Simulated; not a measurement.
Reactions of C2H7GeN, SMILES `C[CH2][Ge][NH2]`.

Computed with an electronic-structure code on PBE0-D4/def2-TZVP structures; ΔE is electronic, products minus reactants. CCSD(T)/CBS adds triple-zeta CCSD(T) − MP2 to the extrapolated MP2 energy (def2 sets, frozen cores). This one scheme is used for every species. Functionals use def2-TZVPP. For Br, Ge outer-core shells are correlated without core-valence functions, which leaves a few kJ/mol of doubt a bond. Scalar relativity is left out up to krypton. One conformer a species, not always the lowest.

```tsv
reaction	r2SCAN-D4 (kcal/mol)	CCSD/CBS(def2) (kcal/mol)	ωB97M-V (kcal/mol)	CCSD(T)/CBS(def2) (kcal/mol)
`C[CH2][Ge][NH2]` + H₂ → `C[CH2][GeH]` + NH₃	17.2	14.3	15.0	15.9
`C[CH2][Ge][NH2]` + `C=C=CO` → `C=C=COC` + `[CH3][Ge][NH2]`	5.3	6.7	5.6	6.6
`C[CH2][Ge][NH2]` + `O[SiH3]` → `[NH2][Ge][O][SiH3]` + `CC`	-30.8	-29.2	-30.2	-28.9
`C[CH2][Ge][NH2]` + H₂ → `[CH3][Ge][NH2]` + CH₄	-19.7	-19.7	-19.7	-18.8
`C[CH2][Ge][NH2]` + CH₃OH → `C[CH2][Ge][O]C` + NH₃	-5.1	-4.1	-4.7	-4.5
`C[CH2][Ge][NH2]` + `CC(C)(C)N` → `CCNC(C)(C)C` + `[NH2][GeH]`	14.0	14.9	13.1	14.9
`C[CH2][Ge][NH2]` → `C=C[NH][GeH3]`	18.9	22.1	21.9	22.0
`C[CH2][Ge][NH2]` + CH₃SH → `C[S][Ge][NH2]` + `CC`	-31.0	-27.9	-28.6	-28.3
`C[CH2][Ge][NH2]` + `[AlH2][Br]` → `C[CH2][AlH][Br]` + `[NH2][GeH]`	-3.4	-2.0	-3.5	-1.8
`C[CH2][Ge][NH2]` + `C[CH2][AlH][AlH2]` → `C[CH2][Ge][CH2]C` + `[NH2][AlH][AlH2]`	-1.8	-4.0	-2.7	-3.8
```

Largest T1 diagnostic: 0.015, for `[NH2][GeH]`.

Wall times of runs on species here: PBE0-D4/def2-TZVP vibrational analysis (21 runs), 0.15 s to 5.1 min each. They ran on 2 to 4 threads of various AMD EPYC, Arm Neoverse and Intel Xeon processors (where recorded), plus one NVIDIA H100 GPU for 2 of the runs. Some shared hosts and GPUs; development build.
